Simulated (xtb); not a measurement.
xtb input (GFN2-xTB):

```bash
xtb mol.xyz --gfn 2 --sp --chrg -1 --uhf 0
```
mol.xyz:
```
8

C     -2.42378440     0.00527456     0.16041090
C     -1.07798555     0.30311103     0.19688414
C      0.02692804    -0.53967825     0.33311347
Cl     1.62681265     0.10845838    -0.28493447
H     -3.16491006     0.78839470     0.26682218
H     -2.78352010    -1.01914476     0.18235962
H     -0.82792627     1.36565531     0.17773636
H     -0.03040735    -1.59094188     0.07451663
```

Output:

```
-----------------------------------------------------------
     |                   =====================                   |
     |                           x T B                           |
     |                   =====================                   |
     |                         S. Grimme                         |
     |          Mulliken Center for Theoretical Chemistry        |
     |                    University of Bonn                     |
      -----------------------------------------------------------

   xtb is free software: you can redistribute it and/or modify it under
   the terms of the GNU Lesser General Public License as published by
   the Free Software Foundation, either version 3 of the License, or
   (at your option) any later version.

   xtb is distributed in the hope that it will be useful,
   but WITHOUT ANY WARRANTY; without even the implied warranty of
   MERCHANTABILITY or FITNESS FOR A PARTICULAR PURPOSE.  See the
   GNU Lesser General Public License for more details.

   Cite this work as:
   * C. Bannwarth, E. Caldeweyher, S. Ehlert, A. Hansen, P. Pracht,
     J. Seibert, S. Spicher, S. Grimme, WIREs Comput. Mol. Sci., 2020, 11,
     e01493. DOI: 10.1002/wcms.1493

   for GFN2-xTB:
   * C. Bannwarth, S. Ehlert and S. Grimme., J. Chem. Theory Comput., 2019,
     15, 1652-1671. DOI: 10.1021/acs.jctc.8b01176
   for GFN1-xTB:
   * S. Grimme, C. Bannwarth, P. Shushkov, J. Chem. Theory Comput., 2017,
     13, 1989-2009. DOI: 10.1021/acs.jctc.7b00118
   for GFN0-xTB:
   * P. Pracht, E. Caldeweyher, S. Ehlert, S. Grimme, ChemRxiv, 2019, preprint.
     DOI: 10.26434/chemrxiv.8326202.v1
   for GFN-FF:
   * S. Spicher and S. Grimme, Angew. Chem. Int. Ed., 2020, 59, 15665-15673.
     DOI: 10.1002/anie.202004239

   for ALPB and GBSA implicit solvation:
   * S. Ehlert, M. Stahn, S. Spicher, S. Grimme, J. Chem. Theory Comput.,
     2021, 17, 4250-4261. DOI: 10.1021/acs.jctc.1c00471

   for ddCOSMO and CPCM-X implicit solvation:
   * M. Stahn, S. Ehlert, S. Grimme, J. Phys. Chem. A,
     2023, XX, XXXX-XXXX. DOI: 10.1021/acs.jpca.3c04382

   for DFT-D4:
   * E. Caldeweyher, C. Bannwarth and S. Grimme, J. Chem. Phys., 2017,
     147, 034112. DOI: 10.1063/1.4993215
   * E. Caldeweyher, S. Ehlert, A. Hansen, H. Neugebauer, S. Spicher,
     C. Bannwarth and S. Grimme, J. Chem. Phys., 2019, 150, 154122.
     DOI: 10.1063/1.5090222
   * E. Caldeweyher, J.-M. Mewes, S. Ehlert and S. Grimme, Phys. Chem. Chem. Phys.
     2020, 22, 8499-8512. DOI: 10.1039/D0CP00502A

   for sTDA-xTB:
   * S. Grimme and C. Bannwarth, J. Chem. Phys., 2016, 145, 054103.
     DOI: 10.1063/1.4959605

   in the mass-spec context:
   * V. Asgeirsson, C. Bauer and S. Grimme, Chem. Sci., 2017, 8, 4879.
[...]
 printout                       ...        0 min,  0.000 sec (  2.682%)

         :::::::::::::::::::::::::::::::::::::::::::::::::::::
         ::                     SUMMARY                     ::
         :::::::::::::::::::::::::::::::::::::::::::::::::::::
         :: total energy             -13.133371705884 Eh    ::
         :: gradient norm              0.023710207090 Eh/a0 ::
         :: HOMO-LUMO gap              3.271599423514 eV    ::
         ::.................................................::
         :: SCC energy               -13.273171200228 Eh    ::
         :: -> isotropic ES            0.118932936798 Eh    ::
         :: -> anisotropic ES          0.006786912117 Eh    ::
         :: -> anisotropic XC          0.003827340074 Eh    ::
         :: -> dispersion             -0.004971918348 Eh    ::
         :: repulsion energy           0.139799494344 Eh    ::
         :: add. restraining           0.000000000000 Eh    ::
         :: total charge              -1.000000000000 e     ::
         :::::::::::::::::::::::::::::::::::::::::::::::::::::

           -------------------------------------------------
          |                Property Printout                |
           -------------------------------------------------

    * Orbital Energies and Occupations

         #    Occupation            Energy/Eh            Energy/eV
      -------------------------------------------------------------
         1        2.0000           -0.8607077             -23.4210
         2        2.0000           -0.3928461             -10.6899
         3        2.0000           -0.3603571              -9.8058
         4        2.0000           -0.3312473              -9.0137
         5        2.0000           -0.2936412              -7.9904
         6        2.0000           -0.2741053              -7.4588
         7        2.0000           -0.2520285              -6.8580
         8        2.0000           -0.2419918              -6.5849
         9        2.0000           -0.2328331              -6.3357
        10        2.0000           -0.2178200              -5.9272
        11        2.0000           -0.1951781              -5.3111
        12        2.0000           -0.0983805              -2.6771 (HOMO)
        13                          0.0218486               0.5945 (LUMO)
        14                          0.0706570               1.9227
        15                          0.2320391               6.3141
        16                          0.2327018               6.3321
        17                          0.2335406               6.3550
        18                          0.2398325               6.5262
        19                          0.3120324               8.4908
        20                          0.3284137               8.9366
        21                          0.3713269              10.1043
        22                          0.4087879              11.1237
        23                          0.5031753              13.6921
       ...                                ...                  ...
        25                          0.7736819              21.0530
      -------------------------------------------------------------
                  HL-Gap            0.1202291 Eh            3.2716 eV
             Fermi-level           -0.0382660 Eh           -1.0413 eV

     #   Z          covCN         q      C6AA      α(0)
     1   6 C        2.834    -0.190    32.984     9.411
     2   6 C        2.906    -0.045    29.118     8.848
     3   6 C        2.791    -0.098    30.443     9.038
     4  17 Cl       0.903    -0.430   113.220    16.278
     5   1 H        0.925    -0.070     4.613     3.359
     6   1 H        0.925    -0.069     4.586     3.349
     7   1 H        0.924    -0.039     3.841     3.065
     8   1 H        0.925    -0.059     4.322     3.251

 Mol. C6AA /au·bohr⁶  :       1268.310623
 Mol. C8AA /au·bohr⁸  :      35045.887360
 Mol. α(0) /au        :         56.599396

Wiberg/Mayer (AO) data.
largest (>0.10) Wiberg bond orders for each atom

 ---------------------------------------------------------------------------
     #   Z sym  total        # sym  WBO       # sym  WBO       # sym  WBO
 ---------------------------------------------------------------------------
     1   6 C    3.844 --     2 C    1.588     6 H    0.978     5 H    0.978
                             3 C    0.254
     2   6 C    3.981 --     1 C    1.588     3 C    1.405     7 H    0.966
     3   6 C    3.447 --     2 C    1.405     8 H    0.969     4 Cl   0.802
                             1 C    0.254
     4  17 Cl   0.866 --     3 C    0.802
     5   1 H    0.995 --     1 C    0.978
     6   1 H    0.995 --     1 C    0.978
     7   1 H    0.998 --     2 C    0.966
     8   1 H    0.997 --     3 C    0.969
 ---------------------------------------------------------------------------

Topologies differ in total number of bonds
Writing topology from bond orders to xtbtopo.mol

molecular dipole:
                 x           y           z       tot (Debye)
 q only:        0.480       0.089       0.015
   full:        0.188       0.053      -0.125       0.590
molecular quadrupole (traceless):
                xx          xy          yy          xz          yz          zz
 q only:      -11.957      -0.197       5.136       2.045       0.126       6.821
  q+dip:      -12.738      -0.958       7.537       2.154       0.942       5.202
   full:      -12.609      -0.526       7.210       1.755       0.762       5.399

           -------------------------------------------------
          | TOTAL ENERGY              -13.133371705884 Eh   |
          | GRADIENT NORM               0.023710207090 Eh/α |
          | HOMO-LUMO GAP               3.271599423514 eV   |
           -------------------------------------------------

------------------------------------------------------------------------
------------------------------------------------------------------------
 total:
 SCF:
Note: The following floating-point exceptions are signalling: IEEE_UNDERFLOW_FLAG IEEE_DENORMAL
normal termination of xtb
```
